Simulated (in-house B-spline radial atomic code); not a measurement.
## Ionising Hs⁹¹⁺ with different functionals

Computed with a B-spline radial code for spherical atoms: scalar-relativistic (spin-free X2C) Hamiltonian, Fermi nucleus of rms radius 5.96664 fm, spin-polarised at highest spin, spherical fractional occupations for the functionals. The ionisation energy is the difference of two self-consistent energies, [Ne] 3s2 3p5 → [Ne] 3s2 3p4, without Breit or QED terms; ε is the level of the shell that loses the electron (its least bound occupied spin orbital). There is no spin-orbit coupling in this Hamiltonian.

Hybrids are left out here: with spherical fractional occupations of an open shell their exact exchange keeps a self-interaction that integer-occupation calculations don't have.

| method | rung | ΔSCF (eV) | -ε(3p) (eV) |
| --- | --- | --- | --- |
| LDA VWN5 | LDA | 15074.4 | 14975.8 |
| PW91 | GGA | 15078.6 | 14980.5 |
| OLYP | GGA | 15083.4 | 14986.4 |
| BLYP | GGA | ? | ? |
| PBEsol | GGA | ? | ? |

(1) What does BLYP give?

(2) What does PBEsol give?

(3) How do they compare with the NIST value?

Answers

(1) ΔSCF 15078.0 eV, and -ε(3p) = 14979.9 eV.

(2) ΔSCF 15075.5 eV, and -ε(3p) = 14977.4 eV.

(3) NIST lists 14400 eV ± 300 (tabulated theory, ground level to ground level). Errors run from +674.4 to +683.4 eV. The correlated functionals all miss on the same side by more than they spread, so the cause is common to them (spin-orbit coupling, Breit-QED terms, multiplet and fine-structure energies, or a listed next ion that isn't the cheapest removal here) and closeness doesn't rank the functionals.

Run times: 5 timed runs behind this took 0.16 to 0.3 s of wall time each (median 0.16 s), on one thread (processor not recorded).
